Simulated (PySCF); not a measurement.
Species: C7H7N2 (doublet state).
Z-matrix (Å and degrees, GFN2-xTB geometry), rows numbered from 1:
```
N 
C   1  1.3051
C   2  1.4320  1  117.85
C   3  1.3701  2  120.78  1  -179.92
C   4  1.3918  3  120.70  2     0.09
C   5  1.4045  4  120.67  3     0.05
C   6  1.4721  5  121.61  4   179.91
N   7  1.2570  6  129.53  5     4.75
C   6  1.3793  5  119.20  4    -0.11
H   1  1.0184  2  113.70  3  -179.76
H   3  1.0779  2  117.22  1     0.15
H   4  1.0802  3  120.07  2  -179.84
H   5  1.0806  4  119.44  3   179.65
H   7  1.0880  6  114.82  5  -175.66
H   8  1.0193  7  115.69  6    -0.18
H   9  1.0826  2  118.38  1    -0.08
```

The hyperfine couplings belong to this conformer and change with its torsions.

The species is `[H]/N=C\c1cccc([NH])c1` [radical].

The calculation used UKS B3LYP, pcH-1 on C H N, non-relativistic, mean-field spin-orbit, GIAO (PySCF). Isolated species at its GFN2-xTB geometry (one conformer only). The geometry wasn't refined by DFT: couplings that depend on bond lengths, twists or pyramidal angles can differ widely from those at the functional's own minimum. No stability test was run, so a lower SCF solution isn't excluded. ⟨S²⟩ is 0.792 where a pure state has 0.75.

Principal values of hyperfine tensors in MHz (contact and dipolar terms together), for some of the nuclei:

```tsv
atom	isotope	A1	A2	A3
C2	13C	-63.99	-33.71	-26.92
H10	1H	-68.92	-44.52	-0.61
C3	13C	2.54	2.97	72.44
C4	13C	-44.89	-17.46	-15.36
C9	13C	3.23	3.71	68.69
C6	13C	-42.30	-17.22	-15.60
H13	1H	-36.70	-23.22	-8.64
H11	1H	-28.35	-22.41	-9.19
```

**Question.** Give the isotropic coupling of each nucleus in MHz and in mT (g = 2.0035), and the anisotropic part.

**Answer.** a_iso = (A1 + A2 + A3)/3, Ti = Ai − a_iso; 1 mT corresponds to 28.042 MHz.

```json
{"atom": "C2", "a_iso (MHz)": "-41.54", "a_iso (mT)": "-1.481", "T1": "-22.45", "T2": "7.83", "T3": "14.62"}
{"atom": "H10", "a_iso (MHz)": "-38.02", "a_iso (mT)": "-1.356", "T1": "-30.91", "T2": "-6.50", "T3": "37.40"}
{"atom": "C3", "a_iso (MHz)": "25.98", "a_iso (mT)": "0.927", "T1": "-23.45", "T2": "-23.02", "T3": "46.46"}
{"atom": "C4", "a_iso (MHz)": "-25.90", "a_iso (mT)": "-0.924", "T1": "-18.99", "T2": "8.45", "T3": "10.54"}
{"atom": "C9", "a_iso (MHz)": "25.21", "a_iso (mT)": "0.899", "T1": "-21.98", "T2": "-21.50", "T3": "43.48"}
{"atom": "C6", "a_iso (MHz)": "-25.04", "a_iso (mT)": "-0.893", "T1": "-17.26", "T2": "7.82", "T3": "9.44"}
{"atom": "H13", "a_iso (MHz)": "-22.85", "a_iso (mT)": "-0.815", "T1": "-13.85", "T2": "-0.37", "T3": "14.22"}
{"atom": "H11", "a_iso (MHz)": "-19.99", "a_iso (mT)": "-0.713", "T1": "-8.37", "T2": "-2.42", "T3": "10.79"}
```

**Question.** What spin density at the nucleus of C9 lies behind its contact coupling (g_N = 1.40482)?

**Answer.** a_FC = 800.24 MHz bohr³ × g_N × ρ(0)/(2S). With a_FC = 25.21 MHz and 2S = 1, ρ(0) = 0.02242 bohr⁻³.

**Question.** C5 (13C, g_N = 1.40482) isn't in the table. Its spin density at the nucleus is 0.02798 bohr⁻³. What is its contact coupling?

**Answer.** By the same relation, a_FC = 31.5 MHz. Its full tensor has the principal values 3.24, 5.24, 85.88 MHz.

**Question.** Name the largest traceless tensor T of the table and describe it.

**Answer.** C3: -23.4, -23.0, 46.5 MHz, axial, in the ratio −1:−1:+2, the form that spin in one p orbital centred on that nucleus gives.

**Question.** In a single crystal, with the field along each principal axis of the tensor of C2 in turn, what first-order splitting does this nucleus give (isotropic g, quadrupole terms neglected)?

**Answer.** 2 lines (I = 1/2), spaced by |A_i|/(g × 13.996): 2.28, 1.20, 0.96 mT along the axes of A1, A2 and A3.

Hardware: one thread, Arm Neoverse V2 (aarch64), no GPU, on a shared host. Cost: 75 s wall (with the writing of density and orbital grids), 0.96 GiB resident at most.
